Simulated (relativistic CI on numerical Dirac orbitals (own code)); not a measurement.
## Electric-dipole lines of Th⁷²⁺

Calculated at this level of theory: Dirac-Coulomb-Breit CI, separate exchange-only KLI orbitals for each configuration, QED by a radiative potential, unscaled Slater integrals (own radial code, finite nucleus).

CI space (outside the closed core [Ne]): 3s²3p⁶, 3s²3p⁵3d, 3s3p⁶3d, 3s²3p⁵4s, 3s²3p⁵4p, 3s²3p⁵4d, 3s²3p⁵4f, 3s3p⁶4s, 3p⁶3d4p, 3s3p⁶4p, 3s3p⁶4d, 3s3p⁶4f, 3s²3p⁵5s, 3s²3p⁵5p, 3s²3p⁵5d, 3s²3p⁵5f, 3s²3p⁵5g, 3s3p⁶5s, 3s3p⁶5p, 3s²3p⁵6s, 3s²3p⁵6p, 3s3p⁶5d, 3p⁶3d², 3p⁵3d³, 3p⁵3d²4s, 3p⁵3d²4p, 3p⁵3d²4d, 3p⁵3d²4f, 3p⁶3d4s, 3p⁵3d4s², 3p⁵3d4s4p, 3p⁵3d4s4d, 3p⁵3d4s4f. Double excitations out of closed p, d and f shells are left out; levels of such configurations are missing from the list, as are those of other unlisted configurations, and high levels can miss mixing partners. These lack a partner that the ground configuration has and come out too high: 3s²3p⁵5s, 3s²3p⁵5p, 3s²3p⁵5d, 3s²3p⁵5f, 3s²3p⁵5g.

```tsv
λ vac (nm)	Lower	Upper	A (s⁻¹)	E lower (eV)	E upper (eV)
0.20032	3s²3p⁶ ¹S0 [1]	3s²3p⁵5d ¹P°1 [203]	2.60e+14	0.00	6189.34
0.20947	3s²3p⁵3d ³F°3 [4]	3s²3p⁵5f ³G4 [206]	1.71e+14	325.76	6244.58
0.20958	3s²3p⁵3d ³D°2 [5]	3s²3p⁵5f ³F3 [208]	1.37e+14	331.76	6247.62
0.21568	3s²3p⁵3d ³F°4 [6]	3s²3p⁵5f ³G5 [209]	1.70e+14	510.80	6259.24
0.21575	3s²3p⁵3d ³F°3 [13]	3s²3p⁵5f ³G4 [342]	1.71e+14	1428.25	7175.03
0.21631	3s²3p⁵3d ³D°3 [8]	3s²3p⁵5f ³F4 [211]	1.53e+14	532.67	6264.48
0.23484	3s²3p⁶ ¹S0 [1]	3s²3p⁵4d ³D°1 [172]	2.00e+14	0.00	5279.52
0.27914	3s²3p⁶ ¹S0 [1]	3s²3p⁵4d ¹P°1 [115]	4.89e+14	0.00	4441.71
0.29195	3s²3p⁵3d ³F°2 [10]	3s²3p⁵4f ³G3 [177]	4.64e+14	1225.00	5471.81
0.29209	3s²3p⁵3d ³P°0 [2]	3s²3p⁵4f ³D1 [126]	2.39e+14	307.02	4551.73
0.29233	3s²3p⁵3d ³F°3 [4]	3s²3p⁵4f ³F3 [132]	9.55e+13	325.76	4567.06
0.29234	3s3p⁶3d ³D1 [14]	3s3p⁶4f ³F°2 [185]	4.19e+14	1528.03	5769.17
0.29250	3s²3p⁵3d ³P°1 [3]	3s²3p⁵4f ³D2 [131]	2.83e+14	322.98	4561.77
0.29274	3s²3p⁵3d ³D°2 [5]	3s²3p⁵4f ³F3 [132]	3.69e+14	331.76	4567.06
0.29277	3s3p⁶3d ³D2 [15]	3s3p⁶4f ³F°3 [186]	4.58e+14	1537.50	5772.37
0.29279	3s²3p⁵3d ³F°3 [4]	3s²3p⁵4f ³G4 [129]	4.60e+14	325.76	4560.34
0.29311	3s²3p⁵3d ³D°2 [5]	3s²3p⁵4f ³D2 [131]	1.60e+14	331.76	4561.77
0.29319	3s²3p⁵3d ³P°1 [3]	3s²3p⁵4f ³D1 [126]	2.30e+14	322.98	4551.73
0.29466	3s²3p⁵3d ³D°1 [11]	3s²3p⁵4f ³F2 [178]	4.05e+14	1273.41	5481.15
0.30386	3s²3p⁵3d ³P°2 [12]	3s²3p⁵4f ³D3 [179]	4.57e+14	1421.93	5502.23
0.30410	3s3p⁶3d ³D3 [16]	3s3p⁶4f ³F°4 [187]	4.76e+14	1722.14	5799.20
0.30412	3s²3p⁵3d ³F°3 [13]	3s²3p⁵4f ³G4 [180]	4.74e+14	1428.25	5505.11
0.30422	3s²3p⁵3d ³F°4 [6]	3s²3p⁵4f ³G5 [133]	4.73e+14	510.80	4586.34
0.30427	3s²3p⁵3d ¹D°2 [7]	3s²3p⁵4f ¹F3 [134]	3.97e+14	518.49	4593.26
0.30486	3s²3p⁵3d ³D°3 [8]	3s²3p⁵4f ³F4 [135]	4.24e+14	532.67	4599.55
0.30495	3s3p⁶3d ¹D2 [17]	3s3p⁶4f ¹F°3 [188]	4.55e+14	1740.65	5806.41
0.30534	3s²3p⁵3d ³D°3 [8]	3s²3p⁵4f ¹F3 [134]	8.25e+13	532.67	4593.26
0.30735	3s²3p⁵3d ¹P°1 [9]	3s²3p⁵4f ¹D2 [136]	3.80e+14	570.83	4604.86
0.71583	3s²3p⁵4f ³G4 [129]	3s²3p⁵5g ³H°5 [214]	1.24e+14	4560.34	6292.38
0.71703	3s²3p⁵4f ³F3 [132]	3s²3p⁵5g ³G°4 [216]	1.10e+14	4567.06	6296.20
0.72346	3s²3p⁵4f ³G5 [133]	3s²3p⁵5g ³H°6 [217]	1.28e+14	4586.34	6300.10
0.72463	3s²3p⁵4f ³G4 [180]	3s²3p⁵5g ³H°5 [356]	1.27e+14	5505.11	7216.12
0.72495	3s²3p⁵4f ¹F3 [134]	3s²3p⁵5g ¹G°4 [219]	1.15e+14	4593.26	6303.50
0.72710	3s²3p⁵4f ³F4 [135]	3s²3p⁵5g ³G°5 [220]	1.18e+14	4599.55	6304.73
0.97076	3p⁶3d² ¹G4 [22]	3p⁵3d³ ¹F°3 [130]	1.70e+13	3284.37	4561.55
0.97364	3s²3p⁶ ¹S0 [1]	3s²3p⁵3d ³D°1 [11]	1.77e+13	0.00	1273.41
0.97844	3p⁶3d² ¹G4 [22]	3p⁵3d³ ¹G°4 [125]	2.02e+13	3284.37	4551.53
0.98348	3p⁶3d² ³F4 [28]	3p⁵3d³ ³G°5 [151]	1.49e+13	3465.85	4726.52
0.98355	3p⁶3d² ³F4 [28]	3p⁵3d³ ³F°4 [150]	1.51e+13	3465.85	4726.43
1.0145	3s²3p⁵3d ¹D°2 [7]	3s3p⁶3d ¹D2 [17]	1.03e+13	518.49	1740.65
1.0232	3s²3p⁵3d ³F°3 [4]	3s3p⁶3d ³D2 [15]	1.84e+13	325.76	1537.50
1.0235	3s²3p⁵3d ³F°4 [6]	3s3p⁶3d ³D3 [16]	1.69e+13	510.80	1722.14
1.0423	3s²3p⁵3d ³D°3 [8]	3s3p⁶3d ³D3 [16]	6.89e+12	532.67	1722.14
2.1720	3s²3p⁶ ¹S0 [1]	3s²3p⁵3d ¹P°1 [9]	2.47e+12	0.00	570.83
2.2062	3p⁶3d² ¹G4 [22]	3p⁵3d³ ¹G°4 [84]	2.43e+12	3284.37	3846.35
```

Terms are leading LS components. Brackets give the number of a level in order of energy, since labels repeat. The list gives strong lines, with weight on those to low levels, without lines whose two gauges differ by over a factor of 2.5, among the lowest 400 of 2042 levels, so that lines to higher ones, which can be the strongest, are missing. Levels whose partners in the same complex of configurations lie outside the list can be far off, and so can their lines. Rates are taken at the computed energies, electric ones in the length gauge.

At this charge energies of transitions that change n are usually good to better than 1 %, and those within a shell (Δn = 0) to a few per cent.

LS names give the leading component of a level, which can be under half, so a name can repeat, a term be missing and a line seem to break the LS rules.

The run behind this took 6.9 s of wall time on one thread of Intel Xeon Platinum 8375C (Ice Lake). The host was shared with other jobs.
